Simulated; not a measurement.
Results of a calculation; reference values are marked as such.
Fractional charge and spin in the 7s shell of bohrium: the spin-up occupation runs from 0 to 1 and the spin-down occupation from 0 to 1; the fullest corner is Bh+, [Rn] 5f14 6d(up 2, down 2) 7s(up 1, down 1). Level of theory: scalar-relativistic Kohn-Sham, PBE, spin-polarised, spherical densities, point nucleus (a radial shooting solver on a logarithmic mesh with Libxc functionals). Energy (eV) above the fullest corner. The planes named below are the two flat planes that join the four corners, with an edge along up + down = one added electron.

down \ up       0    0.25     0.5    0.75       1
0          45.951  38.392  31.335  24.776  18.711
0.25       38.392  31.390  24.883  18.866  13.334
0.5        31.335  24.883  18.918  13.434   8.427
0.75       24.776  18.866  13.434   8.476   3.985
1          18.711  13.334   8.427   3.985   0.000

Corners above the fullest one (they belong to Bh2+ and the next ion): (up 1, down 0) 18.711 eV, (up 0, down 1) 18.711 eV, (up 0, down 0) 45.951 eV. With half an added electron in each spin the energy lies 0.207 eV from the planes, and with half an added electron in spin up alone -0.996 eV. The planes are only a guide here: the flat-plane condition holds for ground states with one frontier orbital, while this shell lies below other occupied shells, so the corners above the fullest one are inner-hole states and not the ground states of those ions.

Time and hardware: 15 timed runs behind this took 0.53 to 0.55 s of wall time each (median 0.54 s), on one thread (processor not recorded).
